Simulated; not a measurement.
The gradient vanishes at this geometry of H5O2Si2 (charge -1) (point group Cs).

```xyz
9

O      0.4606     0.1211    -1.0557
Si    -0.6691    -0.1393     0.0410
O     -2.1101    -0.4193    -0.7659
Si     2.1667     0.4669    -0.6868
H     -0.4099    -1.3392     0.9005
H     -0.8994     1.0240     0.9571
H     -2.8494    -0.5916    -0.1814
H      1.9285     1.5298     0.4216
H      2.3820    -0.6525     0.3695
```
Charge -1, spin multiplicity 1.

**Question.** Is this stationary point a minimum or a saddle point for PBE0/def2-TZVPD, restricted? Give the evidence from the Hessian.

**Answer.** Saddle of order 2, 127i, 50i cm⁻¹. Vibrational wavenumbers (cm⁻¹): 127i, 50i, 97, 121, 269, 593 (the lowest ones). The lowest imaginary mode moves mainly H7. Stepping along it and relaxing lowers the energy by 0.109 eV: the bonds are kept (that point against this one: another conformation, H–O–Si–O torsions 19° against 180°), and the point group is then C1 (minimum). Another start of this set ends 0.78 eV lower than the final point ([O-][SiH2]O[SiH3]; Cs).
